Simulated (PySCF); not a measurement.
Isomers of CH12OSi4. Method used: TDDFT wB97X-D/def2-SVPD, vertical, gas phase, core orbitals frozen in the response in PySCF. Geometries: GFN2-xTB; one conformer of each isolated species. Triplets are in the Tamm–Dancoff approximation.

A. `CO[SiH2][SiH2][SiH2][SiH3]`
B. `CO[Si@@H]([SiH3])[SiH2][SiH3]`
C. `O([Si@H](C[SiH3])[SiH3])[SiH3]`
D. `C[Si]([SiH3])([SiH3])[SiH2]O`

Lowest singlet levels (six at most, fewer where fewer were computed) with oscillator strengths:

1. 204 nm (f 0.125); 198 nm (f 0.032); 185 nm (f 0.016); 184 nm (f 0.005); 182 nm (f 0.002); 176 nm (f 0.040); T1 5.37 eV
2. 225 nm (f 0.093); 209 nm (f 0.078); 189 nm (f 0.140); 180 nm (f 0.129); 177 nm (f 0.011); 173 nm (f 0.026); T1 4.91 eV
3. 190 nm (f 0.038); 176 nm (f 0.084); 174 nm (f 0.003); 164 nm (f 0.021); 159 nm (f 0.036); 157 nm (f 0.085); T1 5.88 eV
4. 193 nm (f 0.141); 188 nm (f 0.005); 186 nm (f 0.016); 178 nm (f 0.043); 172 nm (f 0.084); 172 nm (f 0.049); T1 5.72 eV

Question: Match each spectrum to its molecule.

Answer: 1 = D, 2 = B, 3 = C, 4 = A.
- A: S1 at 6.42 eV, HOMO→LUMO (63%), HOMO-1→LUMO (20%); Löwdin shares by element: HOMO silicon 76% (atoms not listed hold the other 24%); LUMO silicon 62% or more, hydrogen 6% or more (atoms not listed hold the other 31%); HOMO -9.85 and LUMO 0.91 eV.
- B: S1 at 5.51 eV, HOMO→LUMO (91%); Löwdin shares by element: HOMO silicon 54% or more, oxygen 22% (atoms not listed hold the other 24%); LUMO silicon 75% (atoms not listed hold the other 25%); HOMO -9.47 and LUMO 0.43 eV.
- C: S1 at 6.52 eV, HOMO→LUMO (87%); Löwdin shares by element: HOMO silicon 43% or more, oxygen 16%, carbon 12% (atoms not listed hold the other 29%); LUMO silicon 50% or more, oxygen 7% (atoms not listed hold the other 43%); HOMO -9.60 and LUMO 1.34 eV.
- D: S1 at 6.08 eV, HOMO→LUMO (93%); Löwdin shares by element: HOMO silicon 61% or more, oxygen 8% (atoms not listed hold the other 32%); LUMO silicon 52% or more, oxygen 8% (atoms not listed hold the other 40%); HOMO -9.62 and LUMO 0.77 eV.
A and C have S1 within 0.11 eV of each other; their strongest listed levels stand at 6.42 eV (f 0.141) and 7.91 eV (f 0.085).

Time and hardware: 4 timed runs behind this (TDDFT wB97X-D/def2-SVPD; inputs of 18 atoms) took 64 s to 1.7 min of wall time each, on one thread of Arm Neoverse N1 or Intel Xeon Platinum 8259CL. The hosts were shared, so the times are rough.
